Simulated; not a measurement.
A search over several starts for the lowest SCF solution of Co(NO)(CO)3 (CoC3NO4) at the given spin, in a small basis.

```yaml
crystal:
  periodic: [false, false, false]
  atoms:
    - {symbol: Co, position_ang: [0.001325, -0.001240, 0.164978]}
    - {symbol: N, position_ang: [0.002810, -0.004177, 1.809250]}
    - {symbol: O, position_ang: [0.001573, -0.003979, 2.962405]}
    - {symbol: C, position_ang: [1.622625, -0.004859, -0.597524]}
    - {symbol: O, position_ang: [2.671625, -0.007976, -1.061943]}
    - {symbol: C, position_ang: [-0.808140, 1.410204, -0.584396]}
    - {symbol: O, position_ang: [-1.332451, 2.324125, -1.038215]}
    - {symbol: C, position_ang: [-0.815562, -1.402526, -0.595791]}
    - {symbol: O, position_ang: [-1.343814, -2.309562, -1.058754]}
basis:
  gaussian: {orbitals: def2-SVP}
magnetization: {spin_polarized: true, initial_magnetization: 0}
hamiltonian: {xc: pbe0, dispersion: d4}
output: {orbitals: {seedname: orbitals}}
```

```sh
$ dft run in.yaml --threads 4 --pin off --events-out ev --progress --plain --max-ram 8704MiB
```

Shortened log:

```
Functional definition: PBE0
1424 factors; integrals over basis functions are off by at most 1.2e-3 eV
mean field evaluation 1: about -50364.8465 eV, gradient 7.2e1 eV
mean field evaluation 2: about -49961.3949 eV, gradient 2.5e2 eV
mean field evaluation 4: about -50341.8973 eV, gradient 1.2e2 eV
mean field evaluation 8: about -50380.9184 eV, gradient 2.2e-2 eV
mean field evaluation 16: about -50380.9487 eV, gradient 1.8e-1 eV
mean field evaluation 32: about -50379.9823 eV, gradient 4.6e0 eV
mean field -50380.94903990 eV, -1851.4657277824 hartree, gradient 2.9e-5 eV, S^2 0.310453; 7 other end points of the search recorded, 0 dependent functions left out
reference -50380.94906637 eV, -1851.4657287554 hartree; 42, 42 occupied and 101, 101 virtual orbitals, 1424 factors
Total energy: -50381.17335980 eV, -1851.4739713866 hartree
```

It took 9 s on 4 threads of Intel Xeon 6975P-C on a shared host.

Other converged states that the search met: 0.03 eV higher (⟨S²⟩ = 0.00).

The unrestricted singlet has broken spin symmetry (⟨S²⟩ up to 0.31).
